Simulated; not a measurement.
Program: an electronic-structure code.

input.yaml

```yaml
crystal:
  periodic: [false, false, false]
  atoms:
    - { symbol: W, position_ang: [0.41278, -0.115385, 0.410969] }
    - { symbol: H, position_ang: [-0.347989, 0.149859, 1.922072] }
    - { symbol: H, position_ang: [1.992207, 0.469805, -0.338637] }
    - { symbol: H, position_ang: [-1.025098, 0.769947, 0.367969] }
    - { symbol: H, position_ang: [-0.653484, -0.41432, -0.865906] }
    - { symbol: O, position_ang: [0.268979, -2.032798, 0.209702] }
    - { symbol: H, position_ang: [0.800759, -2.461243, 0.917536] }
    - { symbol: H, position_ang: [0.20405, 1.012925, -0.832306] }
    - { symbol: O, position_ang: [1.271714, 1.936121, 1.354548] }
    - { symbol: Al, position_ang: [2.698732, 0.864805, 1.249441] }
    - { symbol: H, position_ang: [1.984402, -0.556568, 1.81063] }
    - { symbol: H, position_ang: [4.222072, 1.270029, 1.359065] }
    - { symbol: H, position_ang: [0.56278, -0.015385, 0.410969] }
basis:
  gaussian: { orbitals: def2-SVP }
hamiltonian:
  xc: pbe
  dispersion: d4
neb:
  order_check: false
  images: 7
  f_tol: 0.05
  max_iterations: 8
  final_atoms:
    - { symbol: W, position_ang: [0.59330207, -0.3660828, -0.4653306] }
    - { symbol: H, position_ang: [0.91301563, 0.78103855, 3.60515578] }
    - { symbol: H, position_ang: [1.46136313, -0.86924216, -1.85240934] }
    - { symbol: H, position_ang: [0.30940373, 1.2853691, -0.25691422] }
    - { symbol: H, position_ang: [-0.97389807, 0.22069465, -0.72927804] }
    - { symbol: O, position_ang: [-0.58208571, -1.80381418, 0.03569071] }
    - { symbol: H, position_ang: [-0.0218777, -2.575527, 0.2900661] }
    - { symbol: H, position_ang: [0.33756545, 0.50568993, -1.91162852] }
    - { symbol: O, position_ang: [1.87312643, -0.01811943, 0.88050985] }
    - { symbol: Al, position_ang: [2.47491959, 1.17811383, 2.02536875] }
    - { symbol: H, position_ang: [3.46545698, 0.60607157, 3.13177175] }
    - { symbol: H, position_ang: [2.17753127, 2.71471659, 1.74459848] }
    - { symbol: H, position_ang: [0.59647419, 1.38988835, 3.24020028] }
  initial_path: idpp
```

Launched with:

```bash
$ dft run input.yaml --threads 4 --pin off --max-ram 5120MiB --backend cpu --events-out ev --progress --plain --runs-dir out
```

Problem. What happens when this is run, and what is wrong with the input?

Solution. The last atom was typed 0.18 Å from the first. The program accepted the input, but its numbers aren't properties of this system. The calculation hadn't finished when its time ran out.

```
WARN: NEB end point (image 0): max|allowed force component| = 5.164e3 eV/Å (the criterion of neb.relax_end_points is 1.000e-2). That is over neb.f_tol: it is no minimum, so the barrier can be far off. Relax it first
NEB end point (image 8): max|allowed force component| = 2.292e-2 eV/Å (the criterion of neb.relax_end_points is 1.000e-2)
NEB iter   1: max|band force component| = 2.275e2 eV/Å  barrier→ = 0.0000 eV  barrier← = 840.4097 eV  Δτ_max = 0.2000 Å  (617 SCF iters)
NEB iter   2: max|band force component| = 3.333e1 eV/Å  barrier→ = 0.0000 eV  barrier← = 840.4097 eV  Δτ_max = 0.2000 Å  (300 SCF iters)
NEB iter   3: max|band force component| = 1.625e1 eV/Å  barrier→ = 0.0000 eV  barrier← = 840.4097 eV  Δτ_max = 0.2000 Å  (268 SCF iters)
NEB iter   4: max|band force component| = 1.270e1 eV/Å  barrier→ = 0.0000 eV  barrier← = 840.4097 eV  Δτ_max = 0.2000 Å  (263 SCF iters)
NEB iter   5: max|band force component| = 1.147e1 eV/Å  barrier→ = 0.0000 eV  barrier← = 840.4097 eV  Δτ_max = 0.2000 Å  (258 SCF iters)
NEB iter   6: max|band force component| = 9.695e0 eV/Å  barrier→ = 0.0000 eV  barrier← = 840.4097 eV  Δτ_max = 0.1979 Å  (254 SCF iters)
Error: SIGTERM received: run cancelled behind 586 evaluations of the mean field
```

Run time: the PBE-D4/def2-SVP path search behind this (13 atoms in its input) was stopped at its time limit after 90 s of wall time on 4 threads of Arm Neoverse V1, with a peak memory of 0.18 GiB. The host was shared, and the program was a development build.
